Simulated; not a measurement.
All-electron atom: neutral platinum in [Xe] 4f14 5d9 6s1.

Method: scalar-relativistic Kohn-Sham, SCAN, spin-polarised, spherical densities, finite nucleus; open shells are filled with parallel spins first (spin-orbit coupling, left out, can overturn this in heavy ions); meta-GGA in the generalised Kohn-Sham scheme; Fermi nuclear charge, rms radius 5.427 fm; computed with a radial shooting solver on a logarithmic mesh with Libxc functionals.

Energy parts (eV):
part                       energy
total                  -501029.11
kinetic                 558541.19
electron-nucleus      -1244844.90
Hartree                 194951.11
exchange-correlation     -9676.50

Orbitals (lengths in bohr, moments of r in powers of bohr):
| orbital | occ. | eigenvalue (eV) | <r^4> | <r^2> |
|---|---|---|---|---|
| 1s up | 1 | -78493.79 | 4.524e-07 | 0.0004063 |
| 1s down | 1 | -78493.76 | 4.524e-07 | 0.0004063 |
| 2s up | 1 | -13817.61 | 0.00006655 | 0.006198 |
| 2s down | 1 | -13817.55 | 0.00006655 | 0.006198 |
| 2p up | 3 | -11973.08 | 0.00005369 | 0.005201 |
| 2p down | 3 | -11973.03 | 0.00005369 | 0.005201 |
| 3s up | 1 | -3258.167 | 0.002408 | 0.03996 |
| 3s down | 1 | -3258.143 | 0.002407 | 0.03996 |
| 3p up | 3 | -2717.830 | 0.002640 | 0.04102 |
| 3p down | 3 | -2717.799 | 0.002640 | 0.04102 |
| 3d up | 5 | -2130.320 | 0.002039 | 0.03406 |
| 3d down | 5 | -2130.268 | 0.002039 | 0.03406 |
| 4s up | 1 | -706.2820 | 0.05444 | 0.1942 |
| 4s down | 1 | -706.1979 | 0.05444 | 0.1942 |
| 4p up | 3 | -528.2703 | 0.07269 | 0.2215 |
| 4p down | 3 | -528.1941 | 0.07267 | 0.2215 |
| 4d up | 5 | -311.1790 | 0.1022 | 0.2533 |
| 4d down | 5 | -311.0839 | 0.1021 | 0.2533 |
| 5s up | 1 | -103.9488 | 1.524 | 1.022 |
| 5s down | 1 | -103.4561 | 1.522 | 1.021 |
| 4f up | 7 | -70.9885 | 0.2230 | 0.3251 |
| 4f down | 7 | -70.8407 | 0.2214 | 0.3243 |
| 5p up | 3 | -57.5915 | 2.929 | 1.382 |
| 5p down | 3 | -56.9998 | 2.914 | 1.380 |
| 5d up | 5 | -6.6542 | 26.62 | 3.541 |
| 6s up | 1 | -6.5172 | 144.5 | 9.425 |
| 5d down | 4 | -5.7168 | 25.30 | 3.437 |

The highest occupied level is 5d down at -5.717 eV. The spin density at the nucleus is 112.8 e/bohr^3 (1s 0.2, 2s 0.0, 3s 0.3, 4s 1.5, 5s -3.8, 6s 114.6). The electron density at the nucleus is 2.116e+06 e/bohr^3 (large components only). Summed over all electrons, <r^2> = 60.71 bohr^2, which gives a Langevin (diamagnetic) susceptibility term of -48.1 x 10^-6 cm^3/mol. For comparison, the ionisation energy in NIST's Atomic Spectra Database is 8.959 eV (measured). In exact Kohn-Sham theory the highest level is minus the ionisation energy, but local and semilocal functionals leave it too shallow, through self-interaction and a potential that decays too fast; potentials with the right tail come closer. Spin moment in Bohr magnetons: 2. The density falls to 0.001 e/bohr^3 at r = 4.33 bohr.

Empty levels of this run are not shown, since the potential may be unsettled where no density lies.

Timing: the run behind this took 0.29 s of wall time on one thread (processor not recorded).
